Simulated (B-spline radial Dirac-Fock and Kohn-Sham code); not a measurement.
**Electron momentum distribution of Md⁷⁹⁺: Compton profiles**

System: mendelevium as Md⁷⁹⁺, [Ar] 3d4.

Level of theory: the impulse approximation on Dirac-Fock densities; an atomic code on a B-spline grid. pz is in atomic units of momentum; subshell profiles are per electron, for a selection of subshells; open shells are spread over both j values by their weights.

```
 pz   J total   J 2p1/2   J 3p3/2   J 3d5/2
5.5    0.4560    0.0108    0.0302    0.0208
7.9    0.4185    0.0108    0.0276    0.0206
 11    0.3570    0.0107    0.0218    0.0199
 16    0.2549    0.0104    0.0108    0.0166
 23    0.1552   0.00936   0.00285   0.00984
 34   0.08089   0.00693   0.00161   0.00288
 49   0.03727   0.00381   0.00106  0.000453
 70   0.01523   0.00147  0.000308  4.30e-05
100  0.005970  0.000412  5.25e-05  2.83e-06
```

**Question.** What is the peak value J(0), and which subshell contributes most to it?

**Answer.** J(0) = 0.4920. The 3p3/2 subshell gives the largest part, 25 %.

Mean momentum ⟨p⟩ by subshell (a.u.): 1s1/2 135, 2s1/2 48.2, 2p1/2 61.8, 2p3/2 46.6, 3s1/2 24.7, 3p1/2 29.1, 3p3/2 24.7, 3d3/2 29.3, 3d5/2 28.1.

Values without a named source are computed, but for edge energies of neutral atoms, which are taken from tables.
